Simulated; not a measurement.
Consider the isomerisation: `[CH3][GeH]([F])[CH2]F` → `FC[CH](F)[GeH3]`.

Calculated with an electronic-structure code (gas phase, PBE0-D4/def2-TZVP geometries, no zero-point term in ΔE). CBS: MP2 limit from def2 TZ/QZ plus the TZ coupled-cluster correction, frozen cores. Functionals use def2-TZVPP. B3LYP here is the variant with VWN-RPA as its local correlation; programs differ in this. For Ge outer-core shells are correlated without core-valence functions, which leaves a few kJ/mol of doubt a bond. Scalar relativity is left out up to krypton. One conformer a species, not always the lowest.

```
             level  ΔE (kcal/mol)  difference from CCSD(T)/CBS
            PBE-D4           38.7                         -2.7
           PBE0-D4           39.4                         -2.0
          B3LYP-D4           40.3                         -1.1
           ωB97X-V           39.9                         -1.5
              PBE0           39.4                         -2.0
SCS-MP2/def2-TZVPP           43.1                          1.7
   CCSD/def2-TZVPP           41.5                          0.1
CCSD(T)/def2-TZVPP           41.3                         -0.1
SCS-MP2/def2-QZVPP           43.4                          2.0
      HF/CBS(def2)           41.6                          0.2
       CCSD(T)/CBS           41.4                            0
```

Largest T1 diagnostic among the species: 0.012.

CCSD(T)/CBS has its own doubt, a few kJ/mol and more with outer-core shells, so smaller differences from it don't rank the levels.

Wall times of runs on species here (11 atoms): PBE-D4/def2-TZVPP single point (2 runs), 2.6 to 3.2 s each; B3LYP-D4/def2-TZVPP single point (2 runs), 5.5 to 6.5 s each; MP2/def2-QZVPP single point (2 runs), 29 to 40 s each; CCSD(T)/def2-TZVPP single point (2 runs), 5.4 to 6.8 min each. They ran on 4 threads of Arm Neoverse V1 or Arm Neoverse V2. The hosts were shared, so the times are rough. The program was a development build.
